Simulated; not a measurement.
Family: hydrosilsesquioxane cages (HSiO1.5)n. Gas-phase values, no solvent. Each species was relaxed from one start; no search for lower structures was made at this level.

The numbers are results of PBE0-D3(BJ)/def2-SVP // PBE-D3(BJ)/def2-SVP run with an electronic-structure code, not measurements. All candidates: neutral, multiplicity 1.

The LUMO comes out as 0.85 eV, the dipole moment is 0.12 D and the HOMO is -9.08 eV.

### Question
Identify which member has these values.
A. (HSiO1.5)20 cage, dodecahedron
B. (HSiO1.5)10 cage, 5-membered prism
C. (HSiO1.5)8 cage, 4-membered prism
D. (HSiO1.5)4 cage, tetrahedron

### Answer
A, (HSiO1.5)20 cage, dodecahedron. This cage is dodecahedral in its connectivity only: it relaxed to a puckered, low-symmetry shape, and the values belong to that conformer. A regular dodecahedron would have no dipole. The others give (HSiO1.5)4 cage, tetrahedron: 0.73 eV, 0.00 D, -9.45 eV; (HSiO1.5)10 cage, 5-membered prism: 0.60 eV, 0.00 D, -9.03 eV; (HSiO1.5)8 cage, 4-membered prism: 0.45 eV, 0.00 D, -8.94 eV
